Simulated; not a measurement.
PBE against PBE0 for H6S2Si2 (SMILES S[SiH2][SiH2]S), multiplicity 1. Each level is taken at its own relaxed geometries (where no basis is named, def2-TZVP; DFT functionals carry a dispersion term only where D3 is named).

The structure compared is the lowest at PBE0 among those that both levels reach and that pass the checks made (modes over 15 cm⁻¹, clear bonding, no singlet with degenerate open orbitals and, where defined, T1 under 0.022 for singlets or 0.03 for open shells and <S²> within 0.1 of the pure value). Its geometry at PBE0:

```xyz
10

S      2.4342     0.5695    -0.2728
Si     0.9547    -0.6068     0.7297
Si    -1.0153    -0.5160    -0.5328
S     -1.4972     1.5478    -0.9022
H      1.5586     1.5407    -0.5967
H      0.6811    -0.1118     2.1086
H      1.5151    -1.9796     0.8307
H     -2.1510    -1.2147     0.1290
H     -0.8059    -1.0863    -1.8874
H     -1.6744     1.8570     0.3940
```
Charge 0, spin multiplicity 1.

| quantity | PBE | PBE0 | PBE − PBE0 |
|---|---|---|---|
| mean Si–H bond (Å) | 1.497 | 1.487 | +0.010 |
| mean Si–Si bond (Å) | 2.352 | 2.342 | +0.010 |
| mean S–H bond (Å) | 1.358 | 1.346 | +0.012 |
| mean S–Si bond (Å) | 2.161 | 2.145 | +0.015 |
| highest mode (cm⁻¹) | 2610 | 2705 | -95 |
| harmonic zero-point energy (kcal/mol) | 32.58 | 33.71 | -1.14 |

From some starts the two end differently, for example:
- positions of S1 and Si3 exchanged: PBE gives same bonds (C2 minimum); PBE0 gives lost S–H, Si–H, Si–H; formed S–H, S–H, Si–H (bonds: 3 H–S, 3 H–Si, 1 Si–Si, 2 S–Si) (C1 minimum, +58.1 kcal/mol above the structure compared).

The ab initio and DFT runs are restricted. Only some starts were tried; other isomers or loose complexes may lie lower. Modes are matched by rank, not by symmetry. 

PBE0 is itself an approximate functional, so these are differences between two approximations. Differences are taken before rounding.
Bonds are judged by distance (1.2 times the sum of covalent radii, 1.32 for bridging hydrogen, 1.5 where pieces are held stiffly; atoms across a flat four-ring of two O, N, S or halogen bridges, and doubly bridged s-block atoms, are not joined).
